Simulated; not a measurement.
Question: These are the eigenvalues of the occupied orbitals of an atom or ion with whole-number occupations (eV). All-electron calculation, non-relativistic Kohn-Sham, PBE, spin-polarised, spherical densities, point nucleus. Program: a radial shooting solver on a logarithmic mesh with Libxc functionals.

1s up: -98702.37
1s down: -98702.36
2s up: -17491.88
2s down: -17491.56
2p up: -16933.39
2p down: -16933.15
3s up: -4756.799
3s down: -4756.660
3p up: -4484.701
3p down: -4484.566
3d up: -3977.269
3d down: -3977.059
4s up: -1548.448
4s down: -1548.227
4p up: -1423.228
4p down: -1422.985
4d up: -1190.248
4d down: -1189.948
4f up: -868.3301
4f down: -868.0116
5s up: -674.8618
5s down: -673.1385
5p up: -623.1126
5p down: -621.3698
5d up: -530.3174

Which element is it, and in what charge state? The configuration may be excited. Open shells, if any, are filled with parallel spins first.

Answer: Z = 91, protactinium, charge +22: Pa22+ in [Xe] 4f14 5d1. The list shows which subshells hold electrons but not how many an open one holds; the 1s level, -3627.2 hartree, gives Z - s = 85.2 by -(Z - s)^2/2, which with screening narrows Z to a few neighbours, and the depths of the outer levels then fix element, charge and occupations together.

Timing: the run behind this took 0.24 s (wall time) on one thread (processor not recorded).
